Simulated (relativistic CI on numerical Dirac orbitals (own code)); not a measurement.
**Line list: Electric-dipole lines, At XX**

Calculated at this level of theory: Dirac-Coulomb-Breit CI, separate exchange-only KLI orbitals for each configuration, QED by a radiative potential, unscaled Slater integrals (own radial code, finite nucleus).

CI space (outside the closed core [Kr] 4d10): 4f14 5s2 5p4, 4f14 5s 5p5, 4f14 5s2 5p3 5d, 4f14 5p6, 4f14 5s 5p4 5d, 4f13 5s2 5p5, 4f14 5s2 5p3 5f, 4f14 5s 5p4 5f, 4f14 5s2 5p3 5g, 4f14 5s2 5p3 6s, 4f14 5p5 5d. Double excitations out of closed p, d and f shells are left out; levels of such configurations are missing from the list, as are those of other unlisted configurations, and high levels can miss mixing partners.

```
λ vac (nm)                       Lower                       Upper   A (s⁻¹)        gf  Branching (%)
    9.8068       4f14 5s2 5p4 3P_2 [1]  4f14 5s2 5p3 5d 3P°_2 [30]  8.64e+11  6.23e+00           98.6
    9.8077       4f14 5s2 5p4 3P_2 [1]  4f14 5s2 5p3 5d 3D°_3 [29]  9.00e+11  9.08e+00           99.5
    9.8279       4f14 5s2 5p4 3P_2 [1]  4f14 5s2 5p3 5d 3S°_1 [28]  8.01e+11  3.48e+00           98.2
    9.9173       4f14 5s2 5p4 1S_0 [2]  4f14 5s2 5p3 5d 1P°_1 [35]  7.01e+11  3.10e+00           81.1
    9.9374       4f14 5s2 5p4 1D_2 [4]  4f14 5s2 5p3 5d 1F°_3 [52]  8.18e+11  8.48e+00          100.0
    11.263   4f14 5s2 5p3 5d 3F°_2 [6]   4f14 5s2 5p3 5f 3F_3 [86]  4.61e+11  6.14e+00           58.7
    11.482   4f14 5s2 5p3 5d 3F°_3 [9]   4f14 5s2 5p3 5f 3G_4 [85]  3.75e+11  6.68e+00           74.0
    11.686  4f14 5s2 5p3 5d 3G°_4 [20]  4f14 5s2 5p3 5f 1H_5 [130]  3.35e+11  7.55e+00           82.1
    12.041  4f14 5s2 5p3 5d 3F°_4 [26]  4f14 5s2 5p3 5f 3G_5 [135]  3.62e+11  8.65e+00           64.7
    12.135  4f14 5s2 5p3 5d 3F°_4 [11]   4f14 5s2 5p3 5f 3G_5 [84]  4.63e+11  1.12e+01           99.6
    12.161       4f14 5s2 5p4 3P_1 [3]  4f14 5s2 5p3 5d 1D°_2 [44]  4.12e+11  4.57e+00           58.3
    12.201  4f14 5s2 5p3 5d 5D°_4 [22]  4f14 5s2 5p3 5f 5F_5 [123]  4.13e+11  1.01e+01           94.8
    12.244       4f14 5s2 5p4 3P_0 [5]  4f14 5s2 5p3 5d 3D°_1 [74]  7.34e+11  4.95e+00           96.5
    12.266       4f14 5s2 5p4 1D_2 [4]      4f14 5s 5p5 1P°_1 [47]  5.68e+11  3.85e+00           94.5
    12.302  4f14 5s2 5p3 5d 3G°_5 [27]  4f14 5s2 5p3 5f 3H_6 [133]  3.67e+11  1.08e+01          100.0
    12.465       4f14 5s2 5p4 1D_2 [4]  4f14 5s2 5p3 5d 1D°_2 [44]  2.81e+11  3.27e+00           39.7
    12.724  4f14 5s2 5p3 5d 3D°_3 [13]   4f14 5s2 5p3 5f 3F_4 [87]  3.76e+11  8.22e+00           69.8
    12.813       4f14 5s2 5p4 1D_2 [4]  4f14 5s2 5p3 5d 1F°_3 [41]  3.07e+11  5.28e+00           86.5
    13.126       4f14 5s2 5p4 3P_2 [1]      4f14 5s 5p5 3P°_2 [14]  1.75e+11  2.25e+00           96.9
    13.154       4f14 5s2 5p4 3P_2 [1]  4f14 5s2 5p3 5d 3D°_3 [13]  2.28e+11  4.14e+00          100.0
```

Terms are leading LS components. Brackets give the number of a level in order of energy, since labels repeat. The list gives strong lines, with weight on those to low levels, without lines whose two gauges differ by over a factor of 2.5, among the lowest 200 of 278 levels, so that lines to higher ones, which can be the strongest, are missing. Levels whose partners in the same complex of configurations lie outside the list can be far off, and so can their lines. Rates are taken at the computed energies, electric ones in the length gauge.

At this charge energies of transitions that change n are usually good to better than 1 %, and those within a shell (Δn = 0) to a few per cent.

Q: From the table, what is the radiative lifetime of 4f14 5s2 5p3 5d 1D°_2?

A: The listed rates from this level add up to about 6.92e+11 s⁻¹, 98 % of its decay; with all channels τ = 1.41e-12 s.

LS names give the leading component of a level, which can be under half, so a name can repeat, a term be missing and a line seem to break the LS rules.

Timing: the run behind this took 1.1 s of wall time on one thread of Arm Neoverse V1. The host was shared with other jobs, which can slow a run.
